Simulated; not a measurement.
Np XI, 83 electrons, occupied as [Hg] 5f1 6p2 (the NIST ground configuration). Calculated with a radial shooting solver on a logarithmic mesh with Libxc functionals: scalar-relativistic Kohn-Sham, PBE, spin-polarised, spherical densities, finite nucleus; open shells are filled with parallel spins first (spin-orbit coupling, left out, can overturn this in heavy ions); Fermi nuclear charge, rms radius 5.7436 fm.

Radial electron density D(r) = 4 pi r^2 rho(r):

```
   r/bohr * D(r) (the largest magnitude, 183, reaches the edge; | marks zero)
 0.002624 |                    *
  0.00303 |                       *
   0.0035 |                           *
 0.004042 |                              *
 0.004668 |                                 *
 0.005348 |                                   *
 0.006176 |                                     *
 0.007132 |                                       *
 0.008237 |                                       *
 0.009513 |                                       *
  0.01099 |                                      *
  0.01269 |                                     *
  0.01465 |                                   *
  0.01692 |                                   *
  0.01954 |                                   *
  0.02257 |                                      *
  0.02607 |                                          *
   0.0301 |                                               *
  0.03477 |                                                    *
  0.04015 |                                                      *
  0.04637 |                                                     *
  0.05355 |                                                  *
  0.06185 |                                             *
  0.07142 |                                           *
  0.08249 |                                            *
  0.09526 |                                                *
     0.11 |                                                    *
   0.1271 |                                                   *
   0.1467 |                                             *
   0.1695 |                                     *
   0.1957 |                                *
    0.226 |                                 *
    0.261 |                                    *
   0.3015 |                                     *
   0.3482 |                                *
   0.4021 |                        *
   0.4643 |                *
    0.532 |             *
   0.6144 |           *
   0.7096 |          *
   0.8195 |        *
   0.9464 |      *
    1.093 |    *
    1.262 |  *
    1.458 | *
    1.684 |*
    1.944 |*
    2.245 *
    2.593 *
    2.995 *
    3.459 *
    3.994 *
```

D(r) has 4 maxima, at r = 0.00837, 0.0418, 0.116, 0.287 bohr, and minima at 0.0169, 0.0737, 0.205 bohr, inside which lie 1.83, 10.85, 30.10 electrons.

The run behind this took 0.27 s of wall time on one thread (processor not recorded).
